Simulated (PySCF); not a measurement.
## Vertical ionisation of several complexes

Computed with PySCF 2.14.0, PBE0, def2-SVP on the ligands and scalar-relativistic core potentials on the metal (def2; Stuttgart 1997 for actinides; CRENBL for Ra), no spin-orbit coupling, vacuum. One electron is taken off at the relaxed geometry; the lower of the one or two spin states computed is given. Charges are Mulliken's.

| compound | state | point group | M–first ligand (Å) | ionisation energy (eV) | −ε(HOMO) (eV) | state after | change of charge on M (e) | spin on M after (e) |
| --- | --- | --- | --- | --- | --- | --- | --- | --- |
| Pb(CCH)4 | singlet | Td | 2.143 | 9.86 | 8.28 | doublet | 0.11 | -0.05 |
| YCl3(H2O) | singlet | C1 | 2.463 | 10.45 | 8.50 | doublet | 0.19 | -0.10 |
| HfH4 | singlet | Td | 1.844 | 10.59 | 8.39 | doublet | 0.19 | 0.09 |
| Tl(NC)3 | singlet | D3h | 2.078 | 10.91 | 9.17 | doublet | 0.16 | -0.03 |
| Tl(OH)3(NH3) | singlet | C1 | 2.099 | 9.47 | 7.41 | doublet | 0.18 | -0.11 |

(1) What follows for compound BiOF, state singlet, point group Cs, M–first ligand (Å) 1.912?

One start shape was tried for each compound. Distances are means of the shortest metal–ligand contacts. Open shells may have lower solutions than those found. Ligands: NC cyanide bound by N.

Results:

(1) ionisation energy (eV): 9.79, −ε(HOMO) (eV): 7.89, state after: doublet, change of charge on M (e): 0.53, spin on M after (e): -0.09.

Timing: 18 timed runs behind this (inputs of 3 to 13 atoms) needed 0.7 s to 4.5 min of wall time each (median 13 s), on 2 to 4 threads of AMD EPYC 9R45 (Zen 5) or Arm Neoverse V1. The hosts were shared with other jobs.
